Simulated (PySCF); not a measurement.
Bond curve of BAt

Set-up: PySCF, scalar-relativistic core potentials, basis sets B cc-pVDZ, At cc-pVDZ-PP with ECP60. Energies in eV from B + At in their ground configurations at the same level. State: ¹Σ⁺ (singlet), closed shell.

All columns are LC-ωPBE. A positive dipole means B(−)At(+).

| R (Å) | E (eV) | μ (D) | Mulliken charge on B (basis-dependent) | HOMO (eV) | LUMO (eV) | Mayer bond order | ⟨S²⟩ |
| --- | --- | --- | --- | --- | --- | --- | --- |
| 1.935 | -2.289 | 3.15 | -0.27 | -8.88 | 0.57 | 1.71 | 0.00 |
| 2.025 | -2.711 | 2.61 | -0.18 | -9.13 | 0.39 | 1.62 | 0.00 |
| 2.115 | -2.922 | 2.04 | -0.10 | -9.36 | 0.20 | 1.54 | 0.00 |
| 2.183 | -2.981 | 1.60 | -0.05 | -9.50 | 0.05 | 1.48 | 0.00 |
| 2.250 | -2.975 | 1.16 | 0.00 | -9.63 | -0.09 | 1.43 | 0.00 |
| 2.317 | -2.921 | 0.72 | 0.04 | -9.73 | -0.23 | 1.38 | 0.00 |
| 2.408 | -2.793 | 0.13 | 0.09 | -9.83 | -0.41 | 1.32 | 0.00 |
| 2.520 | -2.572 | -0.58 | 0.14 | -9.89 | -0.63 | 1.25 | 0.00 |
| 2.655 | -2.253 | -1.41 | 0.19 | -9.73 | -0.88 | 1.18 | 0.00 |
| 2.835 | -1.787 | -2.44 | 0.25 | -9.44 | -1.19 | 1.10 | 0.00 |

A fit through these points gives, at Re = 2.209 Å, μ = 1.43 D and dμ/dR = -6.53 D/Å; the reduced mass is 10.46 u.

Problem. How strong is the fundamental in the double-harmonic approximation, I = 42.26·(dμ/dR)²/μred km/mol?

Solution. I = 42.26·(-6.53)²/10.46 = 172 km/mol at LC-ωPBE.

Spin–orbit coupling is left out, which matters for elements this heavy, above all for dissociation energies.
